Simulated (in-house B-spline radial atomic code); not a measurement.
**Cn⁺: [Xe] (4f5/2)6 (4f7/2)7 5d10 5f14 6s2 6p6 6d10 7s2 (with a hole in an inner shell)**

All numbers are computed (Dirac-Hartree-Fock, average of the jj configuration; Fermi nucleus of rms radius 6.07159 fm) with a radial B-spline atomic code at the basis-set limit, not measured.

Z_r = [3n² - l(l+1)]/(2<r>); Z_e = n√(-2ε); the last column is Slater's effective charge. Values are occupation-weighted means over j. An effective charge above Z reflects the relativistic contraction of the inner shells.

| shell | electrons | ε (eV) | <r> (bohr) | Z_r | Z_e | Slater |
| --- | --- | --- | --- | --- | --- | --- |
| 1s | 2 | -192460 | 0.009823 | 152.70 | 118.94 | 111.70 |
| 2s | 2 | -39373 | 0.04027 | 149.00 | 107.59 | 107.85 |
| 2p | 6 | -31076 | 0.04018 | 124.44 | 95.58 | 107.85 |
| 3s | 2 | -10693 | 0.1067 | 126.49 | 84.10 | 100.75 |
| 3p | 6 | -8420.9 | 0.1145 | 109.15 | 74.63 | 100.75 |
| 3d | 10 | -6479.8 | 0.1083 | 96.92 | 65.47 | 90.85 |
| 4s | 2 | -3136.8 | 0.2288 | 104.89 | 60.74 | 84.25 |
| 4p | 6 | -2377.9 | 0.2525 | 91.10 | 52.88 | 84.25 |
| 4d | 10 | -1660.4 | 0.2647 | 79.33 | 44.19 | 72.85 |
| 4f | 13 | -1086 | 0.2519 | 71.46 | 35.74 | 61.80 |
| 5s | 2 | -848.88 | 0.4539 | 82.62 | 39.49 | 55.20 |
| 5p | 6 | -589.18 | 0.5154 | 70.82 | 32.90 | 55.20 |
| 5d | 10 | -328.72 | 0.5874 | 58.73 | 24.58 | 41.85 |
| 6s | 2 | -172.04 | 0.9291 | 58.12 | 21.34 | 23.35 |
| 5f | 14 | -108.87 | 0.6928 | 45.47 | 14.14 | 30.45 |
| 6p | 6 | -96.644 | 1.141 | 46.46 | 15.99 | 23.35 |
| 6d | 10 | -25.625 | 1.615 | 31.57 | 8.23 | 9.85 |
| 7s | 2 | -22.108 | 2.305 | 31.88 | 8.92 | 5.35 |

The least bound orbital is 7s1/2 at -22.11 eV, and it is also the most diffuse (<r> = 2.305 bohr). The part-filled 4f shell lies below the filled 7s shell in orbital energy.

Timing: the calculation behind this needed 2.1 s of wall time on one thread (processor not recorded).
